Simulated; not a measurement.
All-electron atom: Sn3+ in [Kr] 4d10 5d1 (not the ground configuration).

All-electron calculation, Dirac Kohn-Sham, exchange-only PBE, spin-unpolarised, spherical densities, finite nucleus; open shells fill j = l - 1/2 first; Fermi nuclear charge, rms radius 4.6519 fm. Program: a radial shooting solver on a logarithmic mesh with Libxc functionals.

Energy parts (Ry):
| part | energy |
|---|---|
| total | -12347.25142 |
| kinetic | 13005.45894 |
| electron-nucleus | -29866.79516 |
| Hartree | 4837.51717 |
| exchange | -323.43237 |

Orbitals (lengths in bohr, moments of r in powers of bohr):
orbital,occ.,eigenvalue (Ry),<1/r>,<r^2>
1s1/2,2,-2133.489,53.09,0.001143
2s1/2,2,-324.0043,12.31,0.01851
2p1/2,2,-302.8244,12.29,0.01376
2p3/2,4,-285.8693,11.45,0.01506
3s1/2,2,-64.42800,4.351,0.1316
3p1/2,2,-55.82259,4.259,0.1265
3p3/2,4,-52.72692,4.052,0.1351
3d3/2,4,-37.51254,3.899,0.1160
3d5/2,6,-36.87345,3.845,0.1186
4s1/2,2,-12.19345,1.707,0.7572
4p1/2,2,-9.33029,1.591,0.8531
4p3/2,4,-8.77170,1.525,0.9120
4d3/2,4,-4.27651,1.244,1.349
4d5/2,6,-4.19789,1.227,1.382
5d3/2,1,-1.23868,0.3750,13.15
5d5/2,0,-1.23097,0.3726,13.33

The highest occupied level is 5d3/2 at -16.853 eV. Summed over all electrons, <r^2> = 36.07 bohr^2, which gives a Langevin (diamagnetic) susceptibility term of -28.6 x 10^-6 cm^3/mol.

The calculation behind this needed 0.17 s of wall time on one thread (processor not recorded).
